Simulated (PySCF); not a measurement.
Positional isomers: propene cyano+boryl. Gas-phase values, no solvent. One relaxed conformer stands for each flexible species; it need not be the lowest. Strings in code marks are SMILES.

The brightest of the four lowest singlets (TDA) from two functionals at the same geometries (CAM-B3LYP-D3(BJ)/def2-TZVP), both in PySCF: PBE-D3(BJ)/def2-TZVP and CAM-B3LYP-D3(BJ)/def2-TZVP. The brightest state is picked separately for each functional, so a row may compare two different excitations. Excitations are Tamm–Dancoff values on a coarser integration grid. The basis has no diffuse functions, so Rydberg states are missing or too high.

```
species           PBE-D3(BJ)/def2-TZVP (eV)  CAM-B3LYP-D3(BJ)/def2-TZVP (eV)
----------------  -------------------------  -------------------------------
`N#C/C(=C/C)B`                         4.39                             5.41
`C(/C#N)=C(/C)B`                       4.90                             5.42
`B/C(C)=C\C#N`                         4.59                             5.23
`B/C=C(\C)C#N`                         5.10                             5.49
```

Over these rows, drawn at random from the members with no instability flagged (it was tested for open shells, ions and some series alone), PBE minus CAM-B3LYP-D3(BJ): mean -0.64 eV, from -1.02 eV to -0.39 eV.
